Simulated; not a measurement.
Reactions of C₃H₇FSn, SMILES `C=[C](F)[SnH2][CH3]`.

Computed with an electronic-structure code on PBE0-D4/def2-TZVP structures; ΔE is electronic, products minus reactants. CCSD(T)/CBS adds triple-zeta CCSD(T) − MP2 to the extrapolated MP2 energy (def2 sets, frozen cores). This one scheme is used for every species. Double bonds are as drawn, so ΔE can hold a change between cis and trans. def2 core potentials past Kr. For Se, Sn outer-core shells are correlated without core-valence functions, which leaves a few kJ/mol of doubt a bond. Scalar relativity is left out up to krypton. Each species was taken in one conformer, which may not be the lowest.

(1) Order these by ΔE at CCSD(T)/CBS, lowest first. (Estimate.)
A. `C=[C](F)[SnH2][CH3]` + `N=C=O` → `[CH3][SnH2][N]=C=O` + `C=CF`
B. `C=[C](F)[SnH2][CH3]` → `C=[CH][SnH]([CH3])[F]`
C. `C=[C](F)[SnH2][CH3]` + `[OH][AlH2]` → `[CH3][SnH2][O][AlH2]` + `C=CF`
D. `C=[C](F)[SnH2][CH3]` + `N[SiH3]` → `C=C(F)N[SiH3]` + `[CH3][SnH3]`
E. `C=[C](F)[SnH2][CH3]` + `CCOBO` → `CC[O][SnH2][CH3]` + `C=C(F)BO`
F. `C=[C](F)[SnH2][CH3]` + H₂Se → `[CH3][SnH2][SeH]` + `C=CF`
G. `C=[C](F)[SnH2][CH3]` + `F/C=C/Cl` → `[CH3][SnH2]/[CH]=C\F` + `C=C(F)Cl`

Largest T1 diagnostic: 0.018, for `N=C=O`.

Answers

(1) B (-35.5 kcal/mol), F (-24.8 kcal/mol), A (-18.2 kcal/mol), C (-13.6 kcal/mol), G (-6.1 kcal/mol), D (+2.4 kcal/mol), E (+16.2 kcal/mol).

Wall-clock times of runs on species here: PBE0-D4/def2-TZVP vibrational analysis (13 runs), 4.5 s to 2.8 min each. They ran on 2 to 4 threads of various AMD EPYC and Arm Neoverse processors (where recorded), plus one NVIDIA H100 GPU for one of the runs. Some shared hosts and GPUs; development build.
